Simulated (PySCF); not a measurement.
Species: C₄H₇FNSi (doublet state).
Cartesian coordinates in Å at the GFN2-xTB level; atoms count from 1:
```xyz
14
C4H7FNSi angstrom
C      1.7751    1.1635    0.4495
Si     1.1854   -0.5714    0.3565
F      2.3453   -1.4641   -0.3344
C     -0.3444   -0.7904   -0.7740
C     -1.6531   -0.3240   -0.1277
C     -1.6209    1.0840    0.1644
N     -1.5792    2.2049    0.3867
H      2.7888    1.4330    0.2109
H      1.1384    1.9768    0.7470
H      0.9449   -1.2448    1.6325
H     -0.4493   -1.8455   -1.0331
H     -0.1992   -0.2496   -1.7108
H     -1.8322   -0.8632    0.8071
H     -2.5003   -0.5097   -0.7968
```

The hyperfine couplings belong to this conformer and change with its torsions.

The species is `[CH2][Si@H](F)CCC#N` [radical].

Computed with PySCF, UKS B3LYP, pcH-1 on C F H N Si, non-relativistic, mean-field spin-orbit, GIAO. Geometry: GFN2-xTB, one conformer, isolated molecule. The geometry wasn't refined by DFT: couplings that depend on bond lengths, twists or pyramidal angles can differ widely from those at the functional's own minimum. The SCF solution wasn't tested for stability.

Q: Match the computed a_iso(13C) values +78.2, +24.0, -0.9 MHz with the sites C1; C4; C5.

A: 
| site | a_iso (MHz) | ρ(0) (bohr⁻³) | position | distance from C1 (Å) | spin population | largest \|T\| (MHz) |
| --- | --- | --- | --- | --- | --- | --- |
| C1 | +78.2 | +0.0697 | largest spin population | 0.00 | +1.04 | 152.2 |
| C4 | +24.0 | +0.0213 | 2 bonds from C1 | 3.13 | +0.02 | 5.6 |
| C5 | -0.9 | -0.0008 | 3 bonds from C1 | 3.78 | 0.00 | 0.7 |

ρ(0) is the spin density at the nucleus and T the dipolar tensor; a_iso includes a spin–orbit part; entries for several nuclei are means. The largest Mulliken spin population is on C1 (+1.04). The angles at C1 add up to 360.0°, so it is planar; its axial dipolar tensor and the negative couplings of its protons fit spin in a p orbital normal to that plane.

β density exceeds α density at some nuclei, such as Si2 (-0.0588) and H8/H9 (-0.0132), spin density in bohr⁻³. In a single determinant that takes different orbitals for the two spins, that is spin polarisation.

Class means assume fast exchange of nuclei equivalent by connectivity; if that motion is slow, each nucleus keeps its own coupling.

Cost: the PySCF run behind this (14 atoms in its input) needed 50 s on one thread of Arm Neoverse V2, with a peak memory of 0.93 GiB. The host was shared, so the time is rough.
